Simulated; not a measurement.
Reactions of `NC(=O)N[SiH3]`.

Gas-phase electronic energies from the program, PBE0-D4/def2-TZVP geometries. CCSD(T)/CBS is the MP2 limit (def2-TZVPP, def2-QZVPP) plus CCSD(T) − MP2 in def2-TZVPP, frozen cores. This one scheme is used for every species, atoms too. DFT in def2-TZVPP. B3LYP here is the variant with VWN-RPA as its local correlation; programs differ in this. Open shells (•) are unrestricted, without spin–orbit coupling. Spin–orbit coupling would lower the free atoms: a little for C, O, Si. def2 core potentials past Kr. For Ge, In, Sn outer-core shells are correlated without core-valence functions, so the limit isn't a true one: a few kJ/mol of doubt a bond, and 10 to 20 or more in all where bonds break to atoms. Scalar relativity is left out up to krypton. Each species was taken in one conformer, which may not be the lowest.

| reaction | MP2/CBS(def2) (kcal/mol) | B3LYP-D4 (kcal/mol) | HF/CBS(def2) (kcal/mol) |
| --- | --- | --- | --- |
| `NC(=O)N[SiH3]` → C• + 6 H• + 2 N• + O• + Si• | 993.4 | 981.3 | 666.7 |
| `NC(=O)N[SiH3]` + `[SnH4]` → `N[C](=O)[SnH3]` + `N[SiH3]` | 7.9 | 9.5 | 15.1 |
| `NC(=O)N[SiH3]` → `NC(N)=O` + `[SiH2]` | 74.4 | 67.7 | 66.1 |
| `NC(=O)N[SiH3]` + `NCCO` → `OCCN[SiH3]` + `NC(N)=O` | 2.1 | 1.1 | 1.9 |
| `NC(=O)N[SiH3]` + `N=C(O)F` → `O/C(F)=N/[SiH3]` + `NC(N)=O` | 0.6 | 0.1 | -0.2 |
| `NC(=O)N[SiH3]` + `[OH][In]([F])[SH]` → `[F][In]([SH])[O][SiH3]` + `NC(N)=O` | -10.9 | -10.9 | -15.7 |
| `NC(=O)N[SiH3]` + `CNCS` → `CNC([SiH3])S` + `NC(N)=O` | 13.7 | 13.7 | 19.1 |
| `NC(=O)N[SiH3]` → `C=N[SiH](N)O` | -26.8 | -21.6 | -23.3 |
| `NC(=O)N[SiH3]` + `[OH][GeH3]` → `N[C](=O)[GeH2][OH]` + `N[SiH3]` | 6.0 | 6.6 | 12.5 |
| `NC(=O)N[SiH3]` + H₂ → `O=CN[SiH3]` + NH₃ | -2.7 | -2.4 | -4.3 |

Task: Give the CCSD(T)/CBS values in the same order. (Estimate.)

Result: Computed: 975.4, 8.6, 69.3, 2.3, 1.2, -11.0, 13.9, -26.2, 6.2, -3.6 kcal/mol.

Largest T1 diagnostic: 0.016, for `N[C](=O)[SnH3]`.

Wall-clock times of runs on species here (2 to 14 atoms): PBE0-D4/def2-TZVPP single point (20 runs), 0.05 to 7.5 s each on 2 to 4 threads; CCSD(T)/def2-TZVPP single point (20 runs), 0.1 s to 16 min each on 2 to 4 threads, plus one NVIDIA H100 GPU for 2 of the runs. They ran on various AMD EPYC, Arm Neoverse and Intel Xeon processors (where recorded). Some hosts and some GPUs were shared, so the times are rough. The program was a development build.
